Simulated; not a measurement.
Question: Isoelectronic series with 17 electrons, all held in the configuration [Ne] 3s2 3p5, which need not be the ground one along the series. All-electron calculation, scalar-relativistic Kohn-Sham, r2SCAN, spin-polarised, spherical densities, finite nucleus; open shells are filled with parallel spins first (spin-orbit coupling, left out, can overturn this in heavy ions); meta-GGA in the generalised Kohn-Sham scheme; Fermi nuclear charge, rms radius of each element as measured or else 0.836 A^(1/3) + 0.57 fm. Program: a radial shooting solver on a logarithmic mesh with Libxc functionals. Total energies (hartree) and orbital eigenvalues (hartree):

| ion | E (hartree) | 3p down | 3p up | 3s down | 3s up |
|---|---|---|---|---|---|
| Cl | -461.59562 | -0.30457 | -0.34732 | -0.76813 | -0.81565 |
| Ti5+ | -846.76958 | -4.03776 | -4.12047 | -4.99449 | -5.07949 |
| Co10+ | -1355.14605 | -10.70893 | -10.82944 | -12.19485 | -12.31581 |
| Ge15+ | -1988.36321 | -20.23742 | -20.39529 | -22.31023 | -22.46661 |
| Rb20+ | -2748.74853 | -32.62524 | -32.82043 | -35.37359 | -35.56533 |
| Mo25+ | -3639.21097 | -47.89523 | -48.12783 | -51.44714 | -51.67449 |
| Ag30+ | -4663.27610 | -66.08131 | -66.35147 | -70.61435 | -70.87773 |
| Te35+ | -5825.13837 | -87.22600 | -87.53394 | -92.97936 | -93.27932 |
| La40+ | -7129.7754 | -111.3796 | -111.7256 | -118.6691 | -119.0063 |
| Sm45+ | -8583.0132 | -138.6001 | -138.9844 | -147.8362 | -148.2114 |
| Ho50+ | -10191.7857 | -168.9534 | -169.3764 | -180.6644 | -181.0785 |
| Hf55+ | -11964.2021 | -202.5133 | -202.9753 | -217.3738 | -217.8278 |
| Ir60+ | -13909.9972 | -239.3623 | -239.8639 | -258.2313 | -258.7261 |
| Pb65+ | -16040.5989 | -279.5920 | -280.1337 | -303.5575 | -304.0941 |
| U75+ | -20913.8735 | -370.6092 | -371.2328 | -409.2665 | -409.8899 |

Estimate the row of Fr70+.

Answer: E (hartree) -18369.6054; 3p down -323.3038; 3p up -323.8861; 3s down -353.7410; 3s up -354.3205.

Timing: 16 timed runs behind this took 0.09 to 2.7 s of wall time each (median 0.1 s), on one thread of Arm Neoverse V2. The hosts were shared, so the times are rough.
